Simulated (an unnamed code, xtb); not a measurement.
One start, two levels: C3H9Ga (intended: SMILES CC[CH2][GaH2]), torsions set: C1-C2-C3-Ga4 = 120 deg, H5-C1-C2-C3 = 0 deg, C2-C3-Ga4-H12 = -120 deg.

```xyz
13

C     -1.4865     0.8081     0.2279
C      0.0192     0.8186     0.1689
C      0.6426    -0.4347     0.6871
Ga     1.7157    -1.2609    -0.7957
H     -1.7588    -0.1843     0.6660
H     -1.9160     1.6297     0.8153
H     -1.9282     0.7643    -0.8057
H      0.3738     1.6641     0.7836
H      0.2967     0.9055    -0.8984
H      1.2137    -0.3366     1.6081
H     -0.1934    -1.1562     0.8568
H      1.1642    -2.8039    -1.1701
H      1.8574    -0.4138    -2.1440
```
Charge 0, spin multiplicity 1.

With GFN2-xTB (xtb) the first stationary point (minimum) lies 20.5 kcal/mol below the start; the intended bonds are there; point group C1.

**Question.** What does PBE0/def2-TZVP, restricted (unnamed code) give from the same start?

**Answer.** The same connectivity: the first stationary point (minimum) lies 25.8 kcal/mol below the start; the intended bonds are there; point group C1.
Bond lengths (Å): C1–C2 1.520, C1–H5 1.094, C1–H6 1.092, C1–H7 1.096, C2–C3 1.524, C2–H8 1.097, C2–H9 1.096, C3–Ga4 1.977, C3–H10 1.099, C3–H11 1.096, Ga4–H12 1.575, Ga4–H13 1.577; angles (°): C2–C1–H5 111.0, C2–C1–H6 111.8, C2–C1–H7 111.2, H5–C1–H6 107.7, H5–C1–H7 107.6, H6–C1–H7 107.3, C1–C2–C3 112.7, C1–C2–H8 108.9, C1–C2–H9 109.2, C3–C2–H8 110.0, C3–C2–H9 109.9, H8–C2–H9 105.9, C2–C3–Ga4 115.7, C2–C3–H10 110.7 (the first ones only).  Bonds are judged by distance (1.2 times the sum of covalent radii, 1.32 for bridging hydrogen, 1.5 where pieces are held stiffly; atoms across a flat four-ring of two O, N, S or halogen bridges, and doubly bridged s-block atoms, are not joined).
